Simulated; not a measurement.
Reactions of `[SiH3]N[SiH2]S`.

Gas-phase electronic energies from the program, PBE0-D4/def2-TZVP geometries. CCSD(T)/CBS adds triple-zeta CCSD(T) − MP2 to the extrapolated MP2 energy (def2 sets, frozen cores). This one scheme is used for every species. DFT in def2-TZVPP. def2 core potentials past Kr. For Ga, Se, Sn, Te outer-core shells are correlated without core-valence functions, which leaves a few kJ/mol of doubt a bond. Scalar relativity is left out up to krypton. Each species was taken in one conformer, which may not be the lowest.

```tsv
reaction	B2PLYP (kJ/mol)	MP2/CBS(def2) (kJ/mol)	PBE-D4 (kJ/mol)	HF/CBS(def2) (kJ/mol)	CCSD(T)/CBS(def2) (kJ/mol)
`[SiH3]N[SiH2]S` + H₂Se → `S[SiH2][SeH]` + `N[SiH3]`	6	2	-2	13	5
`[SiH3]N[SiH2]S` + H₂Te → `S[SiH2][TeH]` + `N[SiH3]`	9	-1	-3	18	6
`[SiH3]N[SiH2]S` → `N[SiH3]` + `[SiH]S`	221	250	216	228	232
`[SiH3]N[SiH2]S` + `[NH2][GaH][SiH3]` → `[SiH3][NH][GaH][SiH3]` + `N[SiH2]S`	3	4	4	2	4
`[SiH3]N[SiH2]S` + `CS[SiH3]` → `CS[SiH2][SiH2]S` + `N[SiH3]`	68	64	38	93	61
`[SiH3]N[SiH2]S` + `C[O][SnH]([OH])[Cl]` → `C[O][SnH]([Cl])[O][SiH3]` + `N[SiH2]S`	-47	-49	-39	-59	-49
```

Largest T1 diagnostic: 0.016, for `[SiH]S`.

Wall times of runs on species here: PBE0-D4/def2-TZVP relaxation (14 runs), 1.4 s to 3 min each. They ran on 2 to 4 threads of various AMD EPYC, Arm Neoverse and Intel Xeon processors (where recorded), plus one NVIDIA H100 GPU for 2 of the runs. Some shared hosts and GPUs; development build.
